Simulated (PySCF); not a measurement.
From one molecule to another.

First species: C3H7NO2.
Atom-mapped SMILES: `[CH3:1][CH:2]([CH3:3])[N+:4](=[O:5])[O-:6]` (hydrogens: H7, H8, H9 on C1; H10 on C2; H11, H12, H13 on C3)

Cartesian coordinates in Å at the PBE0-D3(BJ)/def2-SVP level; atoms count from 1:
```xyz
13
C3H7NO2 angstrom
C     -0.9877   -0.9516   -0.0550
C     -0.2132    0.2994   -0.4215
C      1.2880    0.0905   -0.4754
N     -0.5077    1.3636    0.6103
O     -1.0226    2.3854    0.2230
O     -0.2029    1.1143    1.7538
H     -0.6609   -1.3279    0.9246
H     -2.0688   -0.7546   -0.0159
H     -0.8077   -1.7295   -0.8106
H     -0.5854    0.7370   -1.3566
H      1.5269   -0.6620   -1.2403
H      1.6582   -0.2641    0.4970
H      1.8109    1.0223   -0.7354
```

Second species: C7H11NO.
Numbering: `[O:1]=[CH:2][NH:3][C@@H:4]1[CH2:5][C@@H:6]2[CH2:7][CH2:8][C@H:9]12` (hydrogens: H10 on C2; H11 on N3; H12 on C4; H13, H14 on C5; H15 on C6; H16, H17 on C7; H18, H19 on C8; H20 on C9)

Levels: B3LYP/def2-SVPD for dipole moment, HOMO energy, LUMO energy, HOMO–LUMO gap, static isotropic polarisability and electronic spatial extent ⟨r²⟩ about the centre of nuclear charge; TDDFT B3LYP/def2-SVPD for lowest singlet excitation; TDA B3LYP/def2-SVPD for lowest triplet excitation (Tamm–Dancoff); ΔSCF B3LYP/def2-SVPD for vertical ionisation energy; PBE0-D3(BJ)/def2-SVP for rotational constant A and rotational constant C. Geometries: PBE0-D3(BJ)/def2-SVP. Each structure is a single optimised conformer of the isolated species, non-relativistic unless stated; the electronic structure was computed with PySCF and density fitting.

The conformers computed, where there is a choice (atom-mapped SMILES and torsion angles):
- `[CH3:1][CH:2]([CH3:3])[N+:4](=[O:5])[O-:6]`: C1–C2–N4–O5 -119°
- `[O:1]=[CH:2][NH:3][C@@H:4]1[CH2:5][C@@H:6]2[CH2:7][CH2:8][C@H:9]12`: O1–C2–N3–C4 0°, C2–N3–C4–C5 -137°

Values for the first species:

- Dipole moment: 3.87 D
- HOMO energy: -8.43 eV
- LUMO energy: -2.15 eV
- HOMO–LUMO gap: 6.28 eV
- Lowest singlet excitation: 4.32 eV
- Lowest triplet excitation (Tamm–Dancoff): 3.78 eV
- Static isotropic polarisability: 55.1 au
- Vertical ionisation energy: 10.97 eV
- Electronic spatial extent ⟨r²⟩ about the centre of nuclear charge: 557 bohr²
- Rotational constant A: 5.192 GHz
- Rotational constant C: 2.735 GHz

Estimate the same properties for the second species, and the change in each.

```json
{"property": "dipole moment", "first": "3.87 D", "second": "3.96 D", "second less first": "+0.09 D"}
{"property": "HOMO energy", "first": "-8.43 eV", "second": "-7.17 eV", "second less first": "+1.26 eV"}
{"property": "LUMO energy", "first": "-2.15 eV", "second": "0.10 eV", "second less first": "+2.25 eV"}
{"property": "HOMO–LUMO gap", "first": "6.28 eV", "second": "7.27 eV", "second less first": "+0.99 eV"}
{"property": "lowest singlet excitation", "first": "4.32 eV", "second": "5.67 eV", "second less first": "+1.35 eV"}
{"property": "lowest triplet excitation (Tamm–Dancoff)", "first": "3.78 eV", "second": "5.15 eV", "second less first": "+1.37 eV"}
{"property": "static isotropic polarisability", "first": "55.1 au", "second": "90.6 au", "second less first": "+35.5 au"}
{"property": "vertical ionisation energy", "first": "10.97 eV", "second": "9.21 eV", "second less first": "-1.76 eV"}
{"property": "electronic spatial extent ⟨r²⟩ about the centre of nuclear charge", "first": "557 bohr²", "second": "1314 bohr²", "second less first": "+757 bohr²"}
{"property": "rotational constant A", "first": "5.192 GHz", "second": "3.865 GHz", "second less first": "-1.327 GHz"}
{"property": "rotational constant C", "first": "2.735 GHz", "second": "0.936 GHz", "second less first": "-1.799 GHz"}
```

On the first: The vertical singlet–triplet gap S1 − T1 is 0.54 eV (TDDFT singlet less Tamm–Dancoff triplet; S1: HOMO→LUMO, weight 0.96; T1: HOMO→LUMO, weight 0.95). A dipole of 3.87 D is allowed in Cs, and pure rotational transitions are dipole-allowed.

On the second: The principal polarisabilities are 79.0, 84.6 and 108.0 au; their mean is the isotropic value. The 10 singlets span 5.67 to 7.38 eV, and their oscillator strengths add up to 0.37.

Wall time of the runs with 13 to 20 atoms in the input: PBE0-D3(BJ)/def2-SVP geometry optimisation (2 runs), 43 s to 1.9 min each; TDDFT B3LYP/def2-SVPD (2 runs), 5.1 to 6.6 min each. They ran on one thread (processor not recorded). This isn't a like-for-like benchmark.
